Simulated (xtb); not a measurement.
xtb input:

```bash
xtb mol.xyz --gfn 2 --sp --chrg 0 --uhf 1
```
mol.xyz:
```
2

Cd    -0.00000000    -0.00000000    -0.62747336
Cl     0.00000000     0.00000000     1.77168950
```

Task: What final total energy does it print?

Result: -5.13352 Eh (GFN2-xTB).
